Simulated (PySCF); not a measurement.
15N chemical shifts

Single conformer, no solvent, non-relativistic Hamiltonian, rapidly exchanging positions averaged. GFN2-xTB structure; NMR shieldings at PBE0/pcSseg-1/GIAO; PySCF.

Shieldings were converted by a linear fit to measured shifts: 15N: δ = -148.07 − 0.921σ (rms 6.3 ppm, 71 shifts vs CH3NO2, solution or neat liquid). A few per cent of atoms miss by over 2 rms, more outside the fitted compound classes.

**Question.** Give the 15N shifts of `C1CCN(NC2CC2)CC1`, `C[C@H]1CCNN1C1CCC1`, `C=C[C@H]1CCCN(C)N1C`, `CC/C=N/N(CC)C1CC1`, `C=CN(C)N(CC)C1CC1`, `CNN(C1CCC1)C1CC1`, `CC1=NNC[C@H]1C(C)(C)C`, `C=CCNN(CC)C1CC1`.

**Answer.** 
```csv
compound,environment,δ (ppm)
[CH2:1]1[CH2:2][CH2:3][N:4]([NH:5][CH:6]2[CH2:7][CH2:8]2)[CH2:9][CH2:10]1,N5: nitrogen bonded to O or N,-269.9
[CH2:1]1[CH2:2][CH2:3][N:4]([NH:5][CH:6]2[CH2:7][CH2:8]2)[CH2:9][CH2:10]1,N4: nitrogen bonded to O or N,-287.6
[CH3:1][C@H:2]1[CH2:3][CH2:4][NH:5][N:6]1[CH:7]1[CH2:8][CH2:9][CH2:10]1,N6: nitrogen bonded to O or N,-259.9
[CH3:1][C@H:2]1[CH2:3][CH2:4][NH:5][N:6]1[CH:7]1[CH2:8][CH2:9][CH2:10]1,N5: nitrogen bonded to O or N,-294.4
[CH2:1]=[CH:2][C@H:3]1[CH2:4][CH2:5][CH2:6][N:7]([CH3:8])[N:9]1[CH3:10],N7: nitrogen bonded to O or N,-300.4
[CH2:1]=[CH:2][C@H:3]1[CH2:4][CH2:5][CH2:6][N:7]([CH3:8])[N:9]1[CH3:10],N9: nitrogen bonded to O or N,-302.5
[CH3:1][CH2:2]/[CH:3]=[N:4]/[N:5]([CH2:6][CH3:7])[CH:8]1[CH2:9][CH2:10]1,N4: imine nitrogen,-65.0
[CH3:1][CH2:2]/[CH:3]=[N:4]/[N:5]([CH2:6][CH3:7])[CH:8]1[CH2:9][CH2:10]1,N5: nitrogen bonded to O or N,-272.0
[CH2:1]=[CH:2][N:3]([CH3:4])[N:5]([CH2:6][CH3:7])[CH:8]1[CH2:9][CH2:10]1,N3: nitrogen bonded to O or N,-270.7
[CH2:1]=[CH:2][N:3]([CH3:4])[N:5]([CH2:6][CH3:7])[CH:8]1[CH2:9][CH2:10]1,N5: nitrogen bonded to O or N,-274.8
[CH3:1][NH:2][N:3]([CH:4]1[CH2:5][CH2:6][CH2:7]1)[CH:8]1[CH2:9][CH2:10]1,N3: nitrogen bonded to O or N,-269.6
[CH3:1][NH:2][N:3]([CH:4]1[CH2:5][CH2:6][CH2:7]1)[CH:8]1[CH2:9][CH2:10]1,N2: nitrogen bonded to O or N,-293.7
[CH3:1][C:2]1=[N:3][NH:4][CH2:5][C@H:6]1[C:7]([CH3:8])([CH3:9])[CH3:10],N3: imine nitrogen,-40.1
[CH3:1][C:2]1=[N:3][NH:4][CH2:5][C@H:6]1[C:7]([CH3:8])([CH3:9])[CH3:10],N4: nitrogen bonded to O or N,-265.7
[CH2:1]=[CH:2][CH2:3][NH:4][N:5]([CH2:6][CH3:7])[CH:8]1[CH2:9][CH2:10]1,N5: nitrogen bonded to O or N,-278.5
[CH2:1]=[CH:2][CH2:3][NH:4][N:5]([CH2:6][CH3:7])[CH:8]1[CH2:9][CH2:10]1,N4: nitrogen bonded to O or N,-284.2
```

Run times: 8 timed runs behind this (PBE0/pcSseg-1 NMR shielding; inputs of 26 atoms) took 50 s to 1.9 min of wall time each (median 61 s), on one thread of Arm Neoverse V1 or Arm Neoverse V2 (where recorded). Some hosts were shared with other jobs, which can slow a run.
